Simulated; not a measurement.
An input meant for [Mn(bdt)3]2- (C₁₈H₁₂MnS₆²⁻) (charge -2, quartet).

```yaml
crystal:
  periodic: [false, false, false]
  atoms:
    - {symbol: Mn, position_ang: [0.044012, -0.012501, 0.030207]}
    - {symbol: S, position_ang: [1.486345, -0.667936, 1.741327]}
    - {symbol: C, position_ang: [3.102050, -0.273223, 1.177522]}
    - {symbol: C, position_ang: [4.231992, -0.531620, 1.988671]}
    - {symbol: C, position_ang: [5.536419, -0.254594, 1.545682]}
    - {symbol: C, position_ang: [5.733411, 0.292490, 0.264631]}
    - {symbol: C, position_ang: [4.622870, 0.557786, -0.554466]}
    - {symbol: C, position_ang: [3.302479, 0.287468, -0.124972]}
    - {symbol: S, position_ang: [1.931521, 0.665297, -1.155982]}
    - {symbol: H, position_ang: [4.064559, -0.962328, 2.989958]}
    - {symbol: H, position_ang: [6.396737, -0.466898, 2.203438]}
    - {symbol: H, position_ang: [6.750956, 0.513730, -0.100668]}
    - {symbol: H, position_ang: [4.763639, 0.987943, -1.560079]}
    - {symbol: S, position_ang: [-0.309404, 1.959178, 1.218948]}
    - {symbol: C, position_ang: [-1.342210, 2.948770, 0.197905]}
    - {symbol: C, position_ang: [-1.777410, 4.222973, 0.631362]}
    - {symbol: C, position_ang: [-2.579753, 5.043654, -0.180234]}
    - {symbol: C, position_ang: [-2.963808, 4.595238, -1.456966]}
    - {symbol: C, position_ang: [-2.541073, 3.331717, -1.904189]}
    - {symbol: C, position_ang: [-1.733588, 2.492273, -1.101393]}
    - {symbol: S, position_ang: [-1.247458, 0.904216, -1.675246]}
    - {symbol: H, position_ang: [-1.468878, 4.563334, 1.633901]}
    - {symbol: H, position_ang: [-2.904232, 6.032106, 0.188030]}
    - {symbol: H, position_ang: [-3.592865, 5.226691, -2.108136]}
    - {symbol: H, position_ang: [-2.836580, 2.967919, -2.902407]}
    - {symbol: S, position_ang: [-1.702988, -0.952519, 1.254001]}
    - {symbol: C, position_ang: [-2.002346, -2.519989, 0.520371]}
    - {symbol: C, position_ang: [-3.036185, -3.355754, 1.004050]}
    - {symbol: C, position_ang: [-3.312528, -4.601898, 0.416195]}
    - {symbol: C, position_ang: [-2.548241, -5.037178, -0.681714]}
    - {symbol: C, position_ang: [-1.516818, -4.220461, -1.175807]}
    - {symbol: C, position_ang: [-1.223912, -2.963923, -0.596614]}
    - {symbol: S, position_ang: [0.095252, -1.979879, -1.212994]}
    - {symbol: H, position_ang: [-3.630541, -3.002069, 1.863067]}
    - {symbol: H, position_ang: [-4.126807, -5.229574, 0.817128]}
    - {symbol: H, position_ang: [-2.754029, -6.011022, -1.158148]}
    - {symbol: H, position_ang: [-0.910588, -4.549448, -2.036389]}
basis:
  gaussian: {orbitals: def2-mTZVP, fitting: {mean_field: def2-universal-jkfit}, nuclear_model: gaussian}
total_charge: -5
magnetization: {spin_polarized: true, initial_magnetization: 0}
hamiltonian: {xc: {name: B3LYP}, dispersion: d3bj}
scf: {omitted_lower_state_checks: [starts]}
output: {forces: true}
```

```sh
$ dft run in.yaml --threads 2 --pin off --events-out ev --progress --plain --max-ram 20480MiB --backend cuda --devices 0, --max-vram 18GiB
```

It prints (some lines left out):

```
Functional definition: B3LYP
2598 factors; integrals over basis functions are off by at most 3.1e-1 eV
mean field evaluation 1: about -114831.7110 eV, gradient 2.5e2 eV
mean field evaluation 2: about -103502.1002 eV, gradient 1.4e3 eV
mean field evaluation 4: about -111239.0828 eV, gradient 9.3e2 eV
mean field evaluation 8: about -115178.6853 eV, gradient 1.6e1 eV
mean field evaluation 16: about -115184.1174 eV, gradient 4.5e0 eV
mean field evaluation 32: about -115184.9766 eV, gradient 1.3e-5 eV
mean field -115184.97664613 eV, -4232.9698165638 hartree, gradient 2.6e-6 eV, S^2 1.078048; 0 other end points of the search recorded, 0 dependent functions left out
reference -115184.97719856 eV, -4232.9698368654 hartree; 123, 123 occupied and 420, 420 virtual orbitals, 2598 factors
Total energy: -115188.53321589 eV, -4233.1005180918 hartree
Atom 0 at     0.044012    -0.012501     0.030207 Å, force    -0.429218     0.056315    -0.048888 eV/Å
Atom 1 at     1.486345    -0.667936     1.741327 Å, force     0.620459    -0.164245     0.522319 eV/Å
Atom 2 at     3.102050    -0.273223     1.177522 Å, force     0.149813    -0.381880     0.519825 eV/Å
Atom 3 at     4.231992    -0.531620     1.988671 Å, force     0.198360     0.178016    -0.327794 eV/Å
Atom 4 at     5.536419    -0.254594     1.545682 Å, force    -0.184323     0.125111    -0.304478 eV/Å
Atom 5 at     5.733411     0.292490     0.264631 Å, force    -0.255396    -0.129187     0.238057 eV/Å
Atom 6 at     4.622870     0.557786    -0.554466 Å, force     0.072514    -0.176866     0.370110 eV/Å
Atom 7 at     3.302479     0.287468    -0.124972 Å, force     0.315753     0.394490    -0.438130 eV/Å
Atom 8 at     1.931521     0.665297    -1.155982 Å, force     0.757970     0.156890    -0.317614 eV/Å
Atom 9 at     4.064559    -0.962328     2.989958 Å, force     0.069336     0.138651    -0.332654 eV/Å
Atom 10 at     6.396737    -0.466898     2.203438 Å, force     0.257772     0.011412     0.003185 eV/Å
Atom 11 at     6.750956     0.513730    -0.100668 Å, force     0.245041    -0.008876     0.076867 eV/Å
Atom 12 at     4.763639     0.987943    -1.560079 Å, force    -0.033387    -0.138568     0.338863 eV/Å
Atom 13 at    -0.309404     1.959178     1.218948 Å, force    -0.020368     0.698228     0.272327 eV/Å
Atom 14 at    -1.342210     2.948770     0.197905 Å, force     0.145568     0.338280     0.557603 eV/Å
Atom 15 at    -1.777410     4.222973     0.631362 Å, force    -0.238948     0.053353    -0.410536 eV/Å
Atom 16 at    -2.579753     5.043654    -0.180234 Å, force     0.105371    -0.294413    -0.097393 eV/Å
Atom 17 at    -2.963808     4.595238    -1.456966 Å, force     0.172183    -0.110984     0.176999 eV/Å
Atom 18 at    -2.541073     3.331717    -1.904189 Å, force     0.095048     0.229627     0.363241 eV/Å
Atom 19 at    -1.733588     2.492273    -1.101393 Å, force    -0.466805    -0.007745    -0.562833 eV/Å
Atom 20 at    -1.247458     0.904216    -1.675246 Å, force    -0.421963     0.302293    -0.500741 eV/Å
Atom 21 at    -1.468878     4.563334     1.633901 Å, force    -0.104489    -0.101220    -0.339155 eV/Å
Atom 22 at    -2.904232     6.032106     0.188030 Å, force    -0.133276     0.183465    -0.067003 eV/Å
Atom 23 at    -3.592865     5.226691    -2.108136 Å, force    -0.094166     0.192525     0.022098 eV/Å
Atom 24 at    -2.836580     2.967919    -2.902407 Å, force     0.091219     0.124624     0.331497 eV/Å
Atom 25 at    -1.702988    -0.952519     1.254001 Å, force    -0.531364    -0.304634     0.347750 eV/Å
Atom 26 at    -2.002346    -2.519989     0.520371 Å, force    -0.642209    -0.037430     0.362344 eV/Å
Atom 27 at    -3.036185    -3.355754     1.004050 Å, force     0.218492    -0.208440    -0.315507 eV/Å
Atom 28 at    -3.312528    -4.601898     0.416195 Å, force     0.223827     0.091425    -0.126459 eV/Å
Atom 29 at    -2.548241    -5.037178    -0.681714 Å, force     0.068057     0.307194     0.152415 eV/Å
Atom 30 at    -1.516818    -4.220461    -1.175807 Å, force    -0.360244    -0.075107     0.309196 eV/Å
Atom 31 at    -1.223912    -2.963923    -0.596614 Å, force     0.331829    -0.296908    -0.481634 eV/Å
Atom 32 at     0.095252    -1.979879    -1.212994 Å, force     0.045370    -0.728329    -0.267068 eV/Å
Atom 33 at    -3.630541    -3.002069     1.863067 Å, force     0.188890    -0.123849    -0.287593 eV/Å
Atom 34 at    -4.126807    -5.229574     0.817128 Å, force    -0.094690    -0.200972    -0.050150 eV/Å
Atom 35 at    -2.754029    -6.011022    -1.158148 Å, force    -0.154420    -0.192136     0.017414 eV/Å
Atom 36 at    -0.910588    -4.549448    -2.036389 Å, force    -0.207610     0.099889     0.293522 eV/Å
Dipole moment:    -0.056955     0.006095     0.007451 e Å
Checks for a lower state left out: starts
```

**Question.** What is wrong with this run?

**Answer.** The charge is far from what the species holds (-5 typed, -2 meant). The calculation finished and met its thresholds. The result belongs to that input, not to the species as meant. The highest occupied level of an anion often lies above zero with these methods, and sets without diffuse functions describe the outer electron poorly. The unrestricted singlet has broken spin symmetry (⟨S²⟩ up to 1.08).

The run behind this (37 atoms in its input) took 21 s on one NVIDIA H100 GPU, with 2 threads of AMD EPYC 7R13. The host and GPU were shared, so the time is rough. The program was a development build.
